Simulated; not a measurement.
Values are calculated unless marked as measured or tabulated.
The nobelium ion No86+, 16 electrons, occupied as [Ne] 3s2 3p4.

Code: a radial shooting solver on a logarithmic mesh with Libxc functionals. Model: scalar-relativistic Kohn-Sham, LB94 model potential, spin-polarised, spherical densities, finite nucleus; open shells are filled with parallel spins first (spin-orbit coupling, left out, can overturn this in heavy ions); Fermi nuclear charge, rms radius 5.9 fm (estimated from 0.836 A^(1/3) + 0.57 fm).

Energy parts (hartree):
| part | energy |
|---|---|
| kinetic | 34557.6342 |
| electron-nucleus | -62513.4025 |
| Hartree | 1958.8774 |
(The LB94 potential has no energy functional, so no total or exchange-correlation energy is given.)

Orbitals (lengths in bohr, moments of r in powers of bohr):
\begin{tabular}{lrrr}
orbital & occ. & eigenvalue (hartree) & <1/r> \\ \hline
1s up & 1 & -5840.835 & 150.1 \\
1s down & 1 & -5840.812 & 150.1 \\
2s up & 1 & -1382.667 & 35.73 \\
2s down & 1 & -1382.458 & 35.71 \\
2p up & 3 & -1163.345 & 27.91 \\
2p down & 3 & -1163.055 & 27.90 \\
3s up & 1 & -548.9860 & 13.81 \\
3s down & 1 & -548.3628 & 13.83 \\
3p up & 3 & -486.7397 & 11.65 \\
3p down & 1 & -486.0897 & 11.66 \\
\end{tabular}

The highest occupied level is 3p down at -13227.2 eV. For comparison, the ionisation energy in NIST's Atomic Spectra Database is 12800 eV (theoretical). In exact Kohn-Sham theory the highest level is minus the ionisation energy, but local and semilocal functionals leave it too shallow, through self-interaction and a potential that decays too fast; potentials with the right tail come closer. The spin density at the nucleus is -507 e/bohr^3 (1s -580, 2s 1038, 3s -964).

Time and hardware: the run behind this took 0.12 s (wall time) on one thread (processor not recorded).
